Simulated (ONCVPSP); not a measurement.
Configuration tests for Fe (Z = 26) (ONCV)

iron (Fe), optimised norm-conserving Vanderbilt (ONCV), made with ONCVPSP 4.0.1 (PW91, scalar-relativistic). Core [Ne], reference 3s2 3p6 3d7 4s1. Waves: 3s+4s: rc 1.35 bohr, ncon 3, nbas 7, qcut 9.3 1/bohr, 2 projectors; 3p: rc 1.15 bohr, ncon 5, nbas 10, qcut 9.5 1/bohr, 2 projectors, debl 3.7 Ha; 3d: rc 1.65 bohr, ncon 4, nbas 9, qcut 10.4 1/bohr, 2 projectors, debl 3.1 Ha. Local part: polynomial inside 1.00 bohr (lpopt 3, dvloc0 -1 Ha). Core correction: none.

Energies are relative to the spin-unpolarised reference configuration 3s2 3p6 3d7 4s1; without spin polarisation the order of configurations can differ from experiment. Not all tests gave a result: 1 of 4 tests not solved or not reliable.

```tsv
valence configuration	charge	ΔE all-electron (eV)	error AE − PS (meV)
3s2 3p6 3d6 4s2	0	0.810	+26
3s2 3p6 3d6 4s1	+1	9.602	+15
3s2 3p6 3d6 4s0	+2	25.853	+3.9
```

Levels in the configuration 3s2 3p6 3d6 4s2:

```json
{"level": "3s", "all-electron (eV)": "-94.017", "pseudo (eV)": "-93.985"}
{"level": "3p", "all-electron (eV)": "-60.089", "pseudo (eV)": "-60.071"}
{"level": "3d", "all-electron (eV)": "-7.580", "pseudo (eV)": "-7.524"}
{"level": "4s", "all-electron (eV)": "-5.348", "pseudo (eV)": "-5.358"}
```

Time and hardware: the ONCVPSP run behind this needed 6.6 s of wall time on one thread (processor not recorded).
